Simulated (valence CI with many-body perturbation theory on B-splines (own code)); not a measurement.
E1 transitions of Md⁶⁹⁺

Method: relativistic CI+MBPT: four valence electrons over a frozen Dirac-Fock core [Ar] 3d10, a basis of 11 s, 11 p, 9 d, 7 f, 5 g, 2 h, 1 i functions for each j, with the one-electron correlation potential Σ1, the two-electron term Σ2, the three-electron term Σ3, Breit, model QED; selected CI, second order for the rest (own B-spline code, finite nucleus).

No measured spectrum was set against this ion. As an estimate, large intervals hold to a few tenths of a per cent, small ones and those within an open d or f shell to about a per cent.

Lines 51 to 100 of 246 in falling wavelength, among levels below 1646.9 eV, chosen from the strongest by gf and those to the six lowest levels. Wavelengths and rates use the calculated energies. Electric multipoles are in the length gauge, E1 and E2 with the static RPA response of the core. Weak lines are less certain than strong ones. Lines between different terms over intervals too small for the method are left out, as are lines whose strength nearly cancels. The highest levels of a list are the least certain.

Levels are named by their leading jj configuration (3d3/2^4 stands for four electrons in 3d with j = 3/2), which in mixed levels can hold well under half, so a name can repeat and another be missing. Letters in brackets count levels of one name in rising energy.

```
λ vac (nm)                           Upper                       Lower   A (s⁻¹)  S (a.u.) with core polarisation  S without
     6.272          (4s 4p1/2^2 4p3/2) J=1      (4s^2 4p1/2 4p3/2) J=1  3.09e+10                         1.13e-02   1.18e-02
     6.269  (4s 4p1/2 4p3/2 4d3/2) J=2 [d]      (4s^2 4p3/2 4d3/2) J=3  7.41e+10                         4.51e-02   4.73e-02
     5.865           (4p1/2^2 4p3/2^2) J=2  (4s 4p1/2 4p3/2^2) J=2 [a]  3.91e+10                         1.95e-02   2.04e-02
     5.347          (4s 4p1/2^2 4d3/2) J=1      (4s 4p1/2^2 4p3/2) J=1  5.75e+10                         1.30e-02   1.36e-02
     5.304  (4s 4p1/2 4p3/2 4d3/2) J=2 [a]      (4s 4p1/2 4p3/2^2) J=3  4.78e+10                         1.76e-02   1.84e-02
     5.202          (4s 4p1/2^2 4d3/2) J=2      (4s 4p1/2^2 4p3/2) J=1  1.08e+10                         3.77e-03   3.95e-03
     5.165  (4s 4p1/2 4p3/2 4d3/2) J=2 [b]  (4s 4p1/2 4p3/2^2) J=2 [b]  5.21e+10                         1.77e-02   1.85e-02
     5.051          (4s^2 4p1/2 4d3/2) J=2      (4s^2 4p1/2 4p3/2) J=2  5.05e+10                         1.61e-02   1.68e-02
     4.924          (4s^2 4p1/2 4d3/2) J=2      (4s^2 4p1/2 4p3/2) J=1  3.38e+09                         9.95e-04   1.03e-03
     4.886          (4s 4p1/2^2 4d3/2) J=1      (4s 4p1/2^2 4p3/2) J=2  1.70e+10                         2.93e-03   3.06e-03
     4.765          (4s 4p1/2^2 4d3/2) J=2      (4s 4p1/2^2 4p3/2) J=2  6.32e+10                         1.69e-02   1.76e-02
     4.493          (4s^2 4p1/2 4d3/2) J=1      (4s^2 4p1/2 4p3/2) J=2  2.08e+07                         2.79e-06   3.53e-06
     4.490              (4s^2 4p3/2^2) J=2      (4s^2 4p1/2 4d3/2) J=2  6.47e+06                         1.45e-06   1.58e-06
     4.392          (4s^2 4p1/2 4d3/2) J=1      (4s^2 4p1/2 4p3/2) J=1  3.76e+10                         4.72e-03   4.91e-03
     4.257          (4s 4p1/2^2 4d5/2) J=3      (4s^2 4p1/2 4d3/2) J=2  2.60e+08                         6.93e-05   7.19e-05
     4.114          (4s 4p1/2^2 4f7/2) J=3      (4s 4p1/2^2 4d5/2) J=2  4.73e+11                         1.14e-01   1.18e-01
     4.080          (4s 4p1/2^2 4d5/2) J=2      (4s^2 4p1/2 4d3/2) J=2  1.86e+09                         3.12e-04   3.28e-04
     4.073          (4s^2 4p1/2 4f7/2) J=3      (4s^2 4p1/2 4d5/2) J=3  4.64e+10                         1.08e-02   1.13e-02
     4.066          (4s^2 4p1/2 4f7/2) J=4      (4s^2 4p1/2 4d5/2) J=3  4.79e+11                         1.43e-01   1.48e-01
     4.048          (4s^2 4p1/2 4f7/2) J=3      (4s^2 4p1/2 4d5/2) J=2  5.73e+11                         1.31e-01   1.36e-01
     4.024          (4s 4p1/2^2 4f7/2) J=4      (4s 4p1/2^2 4d5/2) J=3  4.38e+11                         1.27e-01   1.31e-01
     3.948          (4s 4p1/2^2 4f7/2) J=3      (4s 4p1/2^2 4d5/2) J=3  4.11e+10                         8.74e-03   9.10e-03
     3.754              (4s^2 4p3/2^2) J=2      (4s 4p1/2^2 4p3/2) J=1  9.90e+07                         1.29e-05   1.37e-05
     3.638  (4s 4p1/2 4p3/2 4d5/2) J=1 [a]  (4s 4p1/2 4p3/2^2) J=1 [b]  2.08e+11                         1.49e-02   1.55e-02
     3.599              (4s^2 4p3/2^2) J=0      (4s 4p1/2^2 4p3/2) J=1  1.86e+09                         4.29e-05   4.48e-05
     3.564  (4s 4p1/2 4p3/2 4d5/2) J=2 [b]  (4s 4p1/2 4p3/2^2) J=2 [b]  3.96e+11                         4.42e-02   4.60e-02
     3.552  (4s 4p1/2 4p3/2 4d5/2) J=2 [b]  (4s 4p1/2 4p3/2^2) J=1 [a]  1.21e+11                         1.33e-02   1.39e-02
     3.521              (4s^2 4p3/2^2) J=2      (4s 4p1/2^2 4p3/2) J=2  1.76e+09                         1.89e-04   1.97e-04
     3.497  (4s 4p1/2 4p3/2 4d5/2) J=1 [b]  (4s 4p1/2 4p3/2^2) J=1 [b]  2.52e+11                         1.60e-02   1.66e-02
     3.471  (4s 4p1/2 4p3/2 4d5/2) J=1 [b]  (4s 4p1/2 4p3/2^2) J=2 [b]  1.99e+11                         1.23e-02   1.28e-02
     3.468  (4s 4p1/2 4p3/2 4d5/2) J=1 [a]      (4s 4p1/2 4p3/2^2) J=0  4.06e+11                         2.51e-02   2.61e-02
     3.465  (4s 4p1/2 4p3/2 4d5/2) J=3 [a]      (4s 4p1/2 4p3/2^2) J=3  1.09e+11                         1.57e-02   1.63e-02
     3.463          (4s 4p1/2^2 4d5/2) J=2      (4s 4p1/2^2 4p3/2) J=1  9.76e+11                         1.00e-01   1.04e-01
     3.437          (4s^2 4p3/2 4d5/2) J=2          (4s^2 4p3/2^2) J=2  8.64e+11                         8.66e-02   9.02e-02
     3.415          (4s^2 4p1/2 4d5/2) J=2      (4s^2 4p1/2 4p3/2) J=2  1.72e+11                         1.69e-02   1.76e-02
     3.407  (4s 4p1/2 4p3/2 4d5/2) J=1 [c]  (4s 4p1/2 4p3/2^2) J=1 [b]  2.24e+11                         1.31e-02   1.37e-02
     3.407  (4s 4p1/2 4p3/2 4d5/2) J=2 [a]  (4s 4p1/2 4p3/2^2) J=2 [a]  8.35e+11                         8.15e-02   8.49e-02
     3.402  (4s 4p1/2 4p3/2 4d5/2) J=3 [b]      (4s 4p1/2 4p3/2^2) J=3  7.94e+11                         1.08e-01   1.13e-01
     3.401      (4s 4p1/2 4p3/2 4d5/2) J=0  (4s 4p1/2 4p3/2^2) J=1 [b]  1.22e+12                         2.36e-02   2.46e-02
     3.397          (4s^2 4p1/2 4d5/2) J=3      (4s^2 4p1/2 4p3/2) J=2  1.14e+12                         1.54e-01   1.61e-01
     3.392          (4s^2 4p1/2 4f5/2) J=2      (4s^2 4p1/2 4d3/2) J=1  6.51e+11                         6.27e-02   6.52e-02
     3.388  (4s 4p1/2 4p3/2 4d5/2) J=2 [c]  (4s 4p1/2 4p3/2^2) J=1 [b]  2.08e+11                         2.00e-02   2.08e-02
     3.376          (4s 4p1/2^2 4d5/2) J=3      (4s 4p1/2^2 4p3/2) J=2  1.09e+12                         1.45e-01   1.50e-01
     3.372  (4s 4p1/2 4p3/2 4d5/2) J=1 [c]  (4s 4p1/2 4p3/2^2) J=1 [a]  1.18e+12                         6.68e-02   6.96e-02
     3.366  (4s 4p1/2 4p3/2 4d5/2) J=4 [b]      (4s 4p1/2 4p3/2^2) J=3  7.51e+11                         1.27e-01   1.32e-01
     3.366      (4s 4p1/2 4p3/2 4d5/2) J=0  (4s 4p1/2 4p3/2^2) J=1 [a]  5.49e+11                         1.03e-02   1.08e-02
     3.364  (4s 4p1/2 4p3/2 4d5/2) J=2 [c]  (4s 4p1/2 4p3/2^2) J=2 [b]  2.50e+11                         2.35e-02   2.45e-02
     3.357          (4s^2 4p3/2 4d5/2) J=1          (4s^2 4p3/2^2) J=0  1.41e+12                         7.88e-02   8.21e-02
     3.356          (4s^2 4p1/2 4d5/2) J=2      (4s^2 4p1/2 4p3/2) J=1  1.27e+12                         1.18e-01   1.23e-01
     3.353  (4s 4p1/2 4p3/2 4d5/2) J=2 [c]  (4s 4p1/2 4p3/2^2) J=1 [a]  7.92e+11                         7.37e-02   7.67e-02
```

The calculation behind this took 2.5 min on one thread of Intel Xeon 6975P-C (Granite Rapids). The host was shared with other jobs, which can slow a run.
